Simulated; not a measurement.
Computed with an electronic-structure code on PBE0-D4/def2-TZVP structures; ΔE is electronic, products minus reactants. CCSD(T)/CBS is the MP2 limit (def2-TZVPP, def2-QZVPP) plus CCSD(T) − MP2 in def2-TZVPP, frozen cores. This one scheme is used for every species, atoms too. DFT in def2-TZVPP. B3LYP here is the variant with VWN-RPA as its local correlation; programs differ in this. No spin–orbit coupling; open shells (•) take unrestricted orbitals. Spin–orbit coupling would lower the free atoms: a little for B, C, Si. One conformer a species, not always the lowest.

`BC(=C)[SiH2][SiH3]` → B• + 2 C• + 9 H• + 2 Si•  (atomization)

```csv
level,ΔE (eV),difference from CCSD(T)/CBS
B3LYP-D4,50.48,0.25
B2PLYP,49.79,-0.44
PBE,50.29,0.06
PBE0,50.01,-0.22
CCSD/def2-TZVPP,48.55,-1.68
CCSD(T)/def2-TZVPP,49.11,-1.12
SCS-MP2/def2-QZVPP,50.22,-0.01
HF/CBS(def2),38.85,-11.38
MP2/CBS(def2),50.39,0.16
CCSD/CBS(def2),49.66,-0.57
CCSD(T)/CBS,50.23,0
```

Largest T1 diagnostic among the species: 0.014.

The D4 term adds +0.54 eV with B3LYP and +0.29 eV with PBE0; it sums over pairs of atoms, weighted by their polarisabilities, and B3LYP, whose exchange is more repulsive, gets the larger term. In def2-TZVPP, CCSD(T) changes the Hartree–Fock value by +10.33 eV (the triples alone add +0.56 eV) and MP2 changes it by +10.49 eV; breaking electron pairs costs correlation energy, which Hartree–Fock lacks. From PBE to PBE0 (25 % exact exchange), in def2-TZVPP and without D4, ΔE moves by −0.28 eV: exact exchange takes away binding that semilocal exchange gives to molecules.

For atomizations the MP2-based limit and the directly extrapolated one differ by several kJ/mol either way, and by 10 to 25 for some Ge, Se and Sn compounds, so smaller differences from it don't rank the levels.

Wall times of runs on species here (14 atoms): PBE0-D4/def2-TZVPP single point, 5.5 s; B3LYP-D4/def2-TZVPP single point, 9 s; PBE0-D4/def2-TZVP relaxation, 49 s; MP2/def2-QZVPP single point, 57 s; CCSD(T)/def2-TZVPP single point, 17 min. They ran on 4 threads of Arm Neoverse V1. The hosts were shared, so the times are rough. The program was a development build.
